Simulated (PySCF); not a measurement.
NICS in rings of unrelated molecules.

Probes without a nucleus sit at each ring's centroid and 1 Å off its mean plane on both sides; NICS is minus the shielding there, NICSzz its component along the normal. Level: GIAO PBE0/pcSseg-1 (PySCF, non-relativistic, gas phase) on the GFN2-xTB geometries, one conformer each. Atom numbers follow the mapped SMILES.

Task: Order these rings by mean NICS(1)zz, lowest (most negative) first (ppm).
A. ring C2–C3–N4–S5–C6 in `[OH:1][c:2]1[cH:3][n:4][s:5][cH:6]1`
B. ring C4–C5–C6–C7–C8–C9 in `[NH2:1][C:2](=[O:3])[C:4]1=[CH:5][CH2:6][CH2:7][CH:8]=[CH:9]1`
C. ring C3–C4–C5–C6–C7 in `[CH3:1][O:2][C:3]1=[CH:4][CH2:5][CH2:6][CH2:7]1`
D. ring C3–C4–C5–C7–C8–N9 in `[CH3:1][O:2][c:3]1[cH:4][c:5]([F:6])[cH:7][cH:8][n+:9]1[O-:10]`
E. ring C3–C4–C5–C6–N7–C9 in `[CH3:1][CH2:2][c:3]1[cH:4][cH:5][cH:6][n+:7]([O-:8])[cH:9]1`
F. ring C2–C3–C4–N5–O6 in `[SH:1][c:2]1[cH:3][cH:4][n:5][o:6]1`
G. ring C1–C2–C3–N4–C9 in `[cH:1]1[cH:2][cH:3][n:4]([C@@H:5]2[CH2:6][CH2:7][O:8]2)[cH:9]1`

Result: G (-28.6), A (-27.3), F (-25.7), E (-20.7), D (-18.8), C (-1.8), B (3.0).

| SMILES | ring | NICS(0) | NICS(1) | NICS(1)zz | HOMA | rms pucker (Å) | ring atoms with four or more neighbours |
| --- | --- | --- | --- | --- | --- | --- | --- |
| c1ccn([C@@H]2CCO2)c1 | 5-membered ring with N; formal bonds all aromatic | -13.2 | -10.8 | -28.6 | 0.89 | 0.00 | 0 |
| Oc1cnsc1 | 5-membered ring with N and S; formal bonds all aromatic | -13.2 | -11.2 | -27.3 | – | 0.00 | 0 |
| Sc1ccno1 | 5-membered ring with N and O; formal bonds all aromatic | -11.6 | -10.5 | -25.7 | 0.62 | 0.00 | 0 |
| CCc1ccc[n+]([O-])c1 | 6-membered ring with N; formal bonds all aromatic | -6.6 | -8.5 | -20.7 | 0.98 | 0.00 | 0 |
| COc1cc(F)cc[n+]1[O-] | 6-membered ring with N; formal bonds all aromatic | -9.3 | -8.6 | -18.8 | 0.96 | 0.00 | 0 |
| COC1=CCCC1 | 5-membered carbocycle; formal bonds 1 double, 4 single | -4.0 | -2.9 | -1.8 | – | 0.10 | 3 |
| NC(=O)C1=CCCC=C1 | 6-membered carbocycle; formal bonds 2 double, 4 single | 1.6 | -1.6 | 3.0 | – | 0.17 | 2 |

NICS(0) gives another order. The isotropic NICS(1) gives another order. Over the 4 rings with a HOMA value its correlation coefficient with NICS(1)zz is 0.54. HOMA uses Krygowski's 1993 parameters; it is left out where a ring has a four-coordinate atom, a triple bond, no multiple bond or a kind of bond without parameters. NICS(1) and NICS(1)zz are means over the two faces.

Cost: 7 timed runs behind this (PBE0/pcSseg-1 NMR shielding; inputs of 9 to 18 atoms) took 7.5 s to 2.5 min of wall time each (median 37 s), on one thread of various Arm Neoverse and Intel Xeon processors (where recorded). Some hosts were shared with other jobs, which can slow a run.
